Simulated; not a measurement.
Values are calculated unless marked as measured or tabulated.
All-electron atom: Bk52+ in [Kr] 4d9. Code: a radial shooting solver on a logarithmic mesh with Libxc functionals. Model: scalar-relativistic Kohn-Sham, PBEsol, spin-polarised, spherical densities, finite nucleus; open shells are filled with parallel spins first (spin-orbit coupling, left out, can overturn this in heavy ions); Fermi nuclear charge, rms radius 5.82 fm (estimated from 0.836 A^(1/3) + 0.57 fm).

Normalised radial functions P(r) = r R(r), r in bohr:

r            4d up
0.0005172   0.0000
0.0005831   0.0000
0.0006575   0.0000
0.0007413   0.0000
0.0008358   0.0001
0.0009424   0.0001
0.001054    0.0001
0.001188    0.0001
0.00134     0.0002
0.001511    0.0003
0.001703    0.0004
0.001921    0.0005
0.002165    0.0007
0.002442    0.0009
0.002753    0.0013
0.003104    0.0017
0.003472    0.0023
0.003914    0.0032
0.004413    0.0043
0.004976    0.0059
0.00561     0.0081
0.006326    0.0110
0.007132    0.0150
0.008042    0.0203
0.009067    0.0275
0.01022     0.0371
0.01153     0.0498
0.01289     0.0655
0.01454     0.0872
0.01639     0.1155
0.01848     0.1520
0.02083     0.1985
0.02349     0.2570
0.02649     0.3293
0.02986     0.4171
0.03367     0.5213
0.03796     0.6416
0.04246     0.7665
0.04788     0.9094
0.05398     1.0536
0.06086     1.1871
0.06862     1.2933
0.07737     1.3518
0.08724     1.3397
0.09836     1.2350
0.1109      1.0200
0.125       0.6875
0.141       0.2458
0.1577     -0.2407
0.1778     -0.7966
0.2005     -1.3266
0.226      -1.7611
0.2548     -2.0379
0.2873     -2.1186
0.324      -2.0009
0.3653     -1.7209
0.4118     -1.3446
0.4643     -0.9488
0.5194     -0.6207
0.5856     -0.3508
0.6603     -0.1735
0.7444     -0.0739
0.8394     -0.0267
0.9464     -0.0080

4d up: eigenvalue -3156.7 eV, 1 radial node at r = 0.149 bohr, <r> = 0.293 bohr, 90 % of the charge inside 0.427 bohr.

The calculation behind this took 0.21 s of wall time on one thread (processor not recorded).
